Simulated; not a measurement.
Am94+, configuration 1s1.

Method: Dirac Kohn-Sham, PBE, spin-unpolarised, spherical densities, finite nucleus; Fermi nuclear charge, rms radius 5.9048 fm; computed with a radial shooting solver on a logarithmic mesh with Libxc functionals.

Energy parts (eV):
| part | energy |
|---|---|
| total | -142290.15 |
| kinetic | 195530.69 |
| electron-nucleus | -337981.55 |
| Hartree | 1015.65 |
| exchange-correlation | -854.94 |

Orbitals (lengths in bohr, moments of r in powers of bohr; r(90%) holds 90 % of the orbital's charge):
orbital  occ.  eigenvalue (eV)  r(90%)      <r^2>      <r^4>
1s1/2       1        -141492.0  0.0239  0.0002343  1.579e-07

The highest occupied level is 1s1/2 at -141492 eV. The electron density at the nucleus is 3.171e+06 e/bohr^3. For comparison, the ionisation energy in NIST's Atomic Spectra Database is 142154 eV (theoretical). In exact Kohn-Sham theory the highest level is minus the ionisation energy; the functional's error, spin-orbit coupling or QED terms that a run lacks, the filling of open shells and the uncertainty of a tabulated value can all part the two.

Beside tabulated values, note that spin-unpolarised runs miss the spin-polarisation part of the exchange energy of open shells.

Cost: the calculation behind this needed 0.01 s of wall time on one thread (processor not recorded).
